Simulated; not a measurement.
Results of the Gaussian-basis code of the program.

A structure relaxed at PBE0-D4/def2-TZVP, charge 0, multiplicity 1:

```tsv
atom	x (Å)	y (Å)	z (Å)
C1	0.6140	-1.0660	0.1816
Ge2	-0.7366	0.2447	-0.2802
S3	0.1468	2.1701	-0.9170
Cl4	-1.9445	0.5360	1.4929
H5	1.2494	-1.2597	-0.6833
H6	0.1314	-1.9913	0.4980
H7	1.2245	-0.6862	1.0010
H8	-1.6955	-0.1670	-1.4041
H9	1.0104	2.2196	0.1111
```

Problem. Give its formula and SMILES.

Solution. CH5ClGeS, `[CH3][GeH]([SH])[Cl]`.

Problem. Summarise the bond lengths by kind.

Solution. 1 × C–Ge 1.938 Å; 3 × C–H 1.090 to 1.091 Å; 1 × Ge–S 2.212 Å; 1 × Cl–Ge 2.165 Å; 1 × Ge–H 1.534 Å; 1 × H–S 1.344 Å.

Wall time of a run on this molecule: PBE0-D4/def2-TZVP vibrational analysis, 33 s. It ran on one NVIDIA H100 GPU, with 2 threads of AMD EPYC 7R13. Shared host and GPU; development build.
